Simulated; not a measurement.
One change: `OC[BH][AlH2]` becomes `FC[BH][AlH2]`.

PBE0-D4/def2-TZVP geometries, multiplicity 1. Each molecule was computed in one conformer, which needn't be the lowest.

```csv
property,`OC[BH][AlH2]`
LUMO energy (PBE/def2-TZVPP) / eV,-2.76
LUMO energy (B3LYP/def2-TZVPP) / eV,-1.98
LUMO energy (ωB97M-V/def2-TZVPP) / eV,-0.02
HOMO energy (ωB97M-V/def2-TZVPP) / eV,-9.48
zero-point energy (PBE0-D4/def2-TZVP) / kJ/mol,172.8
HOMO energy (PBE0/def2-TZVPP) / eV,-7.35
```

Give the same properties after the change, and the shifts. (Best estimate.)

The program gave:
```
                                      property  `FC[BH][AlH2]`  shift
             LUMO energy (PBE/def2-TZVPP) / eV           -3.09  -0.33
           LUMO energy (B3LYP/def2-TZVPP) / eV           -2.30  -0.32
         LUMO energy (ωB97M-V/def2-TZVPP) / eV           -0.12  -0.10
         HOMO energy (ωB97M-V/def2-TZVPP) / eV           -9.16   0.32
zero-point energy (PBE0-D4/def2-TZVP) / kJ/mol           143.2  -29.6
            HOMO energy (PBE0/def2-TZVPP) / eV           -7.03   0.32
```

With PBE0 the HOMO rises by 0.32 eV and the LUMO falls by 0.32 eV, so the gap narrows by about 0.64 eV. PBE moves the HOMO by 0.28 eV and ωB97M-V by 0.32 eV. The zero-point energy changes by -29.6 kJ/mol with -3 modes.

B3LYP here is the variant with VWN-RPA as its local correlation; programs differ in this.

Wall-clock times of runs on species here (9 to 10 atoms): PBE0-D4/def2-TZVPP single point (2 runs), 2.5 to 3.3 s each; B97M-V/def2-TZVPP single point (2 runs), 7.5 to 12 s each; PBE0-D4/def2-TZVP relaxation (2 runs), 24 s to 1.7 min each; PBE0-D4/def2-TZVP vibrational analysis (2 runs), 97 s to 2.5 min each. They ran on 2 threads of AMD EPYC 7B13 or Arm Neoverse V2. The hosts were shared, and the program was a development build.
